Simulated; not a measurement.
Species: Mc0.5-. Configuration: [Rn] 5f14 6d10 7s2 7p(up 2.5, down 1) (fractional occupations, a model configuration). All-electron calculation, scalar-relativistic Kohn-Sham, PBE, spin-polarised, spherical densities, finite nucleus; Fermi nuclear charge, rms radius 6.1 fm (estimated from 0.836 A^(1/3) + 0.57 fm). Program: a radial shooting solver on a logarithmic mesh with Libxc functionals.

X-ray form factor f0, the Fourier transform of the density (f0(0) = 115.5):

sin(theta)/lambda (1/angstrom)  f0 (electrons)
0.05                                   113.635
0.1                                    109.212
0.15                                   103.884
0.2                                     98.410
0.25                                    93.059
0.3                                     87.958
0.4                                     78.761
0.5                                     70.960
0.6                                     64.372
0.8                                     53.921
1                                       46.088
1.25                                    38.907
1.5                                     33.667
2                                       25.926

The calculation behind this took 0.37 s (wall time) on one thread (processor not recorded).
